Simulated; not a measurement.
Consider the cleavage of the Ga–Ge bond: `[SiH3][GeH2][GaH2]` + `B1CN1` → `[GaH2][N]1BC1` + `[SiH3][GeH3]`.

Computed with an electronic-structure code on PBE0-D4/def2-TZVP structures; ΔE is electronic, products minus reactants. CBS: MP2 limit from def2 TZ/QZ plus the TZ coupled-cluster correction, frozen cores. This one scheme is used for every species. Functionals use def2-TZVPP. HSE06 is defined as in plane-wave codes. For Ga, Ge outer-core shells are correlated without core-valence functions, which leaves a few kJ/mol of doubt a bond. Scalar relativity is left out up to krypton.

```json
{"level": "LDA (SPW92)", "ΔE (kJ/mol)": "-14.5", "difference from CCSD(T)/CBS": "11.4"}
{"level": "r2SCAN-D4", "ΔE (kJ/mol)": "-24.2", "difference from CCSD(T)/CBS": "1.7"}
{"level": "PBE0-D4", "ΔE (kJ/mol)": "-15.4", "difference from CCSD(T)/CBS": "10.5"}
{"level": "r2SCANh-D4", "ΔE (kJ/mol)": "-23.2", "difference from CCSD(T)/CBS": "2.7"}
{"level": "BHLYP-D4", "ΔE (kJ/mol)": "-26.2", "difference from CCSD(T)/CBS": "-0.3"}
{"level": "revPBE", "ΔE (kJ/mol)": "-14.5", "difference from CCSD(T)/CBS": "11.4"}
{"level": "r2SCAN", "ΔE (kJ/mol)": "-24.2", "difference from CCSD(T)/CBS": "1.7"}
{"level": "HSE06", "ΔE (kJ/mol)": "-15.4", "difference from CCSD(T)/CBS": "10.5"}
{"level": "LC-ωPBE", "ΔE (kJ/mol)": "-23.0", "difference from CCSD(T)/CBS": "2.9"}
{"level": "HF/def2-SVP", "ΔE (kJ/mol)": "-40.7", "difference from CCSD(T)/CBS": "-14.8"}
{"level": "MP2/def2-SVP", "ΔE (kJ/mol)": "-39.2", "difference from CCSD(T)/CBS": "-13.3"}
{"level": "CCSD/def2-SVP", "ΔE (kJ/mol)": "-34.0", "difference from CCSD(T)/CBS": "-8.1"}
{"level": "MP2/def2-TZVPP", "ΔE (kJ/mol)": "-34.0", "difference from CCSD(T)/CBS": "-8.1"}
{"level": "SCS-MP2/def2-TZVPP", "ΔE (kJ/mol)": "-37.0", "difference from CCSD(T)/CBS": "-11.1"}
{"level": "HF/def2-QZVPP", "ΔE (kJ/mol)": "-40.9", "difference from CCSD(T)/CBS": "-15.0"}
{"level": "MP2/CBS(def2)", "ΔE (kJ/mol)": "-29.8", "difference from CCSD(T)/CBS": "-3.9"}
{"level": "CCSD(T)/CBS", "ΔE (kJ/mol)": "-25.9", "difference from CCSD(T)/CBS": "0"}
```

Largest T1 diagnostic among the species: 0.014.

In def2-TZVPP, CCSD(T) changes the Hartree–Fock value by +9.2 kJ/mol (the triples alone add −0.1 kJ/mol) and MP2 changes it by +5.3 kJ/mol. At CCSD(T), def2-SVP lies −8.7 kJ/mol from the extrapolated value and def2-TZVPP −4.2 kJ/mol. From BLYP to BHLYP (50 % exact exchange), in def2-TZVPP and without D4, ΔE moves by −5.3 kJ/mol.

CCSD(T)/CBS has its own doubt, a few kJ/mol and more with outer-core shells, so smaller differences from it don't rank the levels.

Wall times of runs on species here (7 to 10 atoms): CCSD(T)/def2-SVP single point (4 runs), 0.65 to 7.5 s each on 2 threads, plus one NVIDIA H100 GPU for one of the runs; BHLYP-D4/def2-TZVPP single point (4 runs), 0.95 to 4.8 s each on 2 threads; r2SCAN-D4/def2-TZVPP single point (4 runs), 1.4 to 7.5 s each on 2 threads; MP2/def2-QZVPP single point (3 runs), 4.6 to 29 s each on 2 threads, plus one NVIDIA H100 GPU for one of the runs; PBE0-D4/def2-TZVP relaxation (4 runs), 3.3 to 68 s each on 2 threads, plus one NVIDIA H100 GPU for one of the runs; CCSD(T)/def2-QZVPP single point, 8.6 min on 2 threads. They ran on various AMD EPYC, Arm Neoverse and Intel Xeon processors (where recorded). Some hosts and some GPUs were shared with other jobs. The program was a development build.
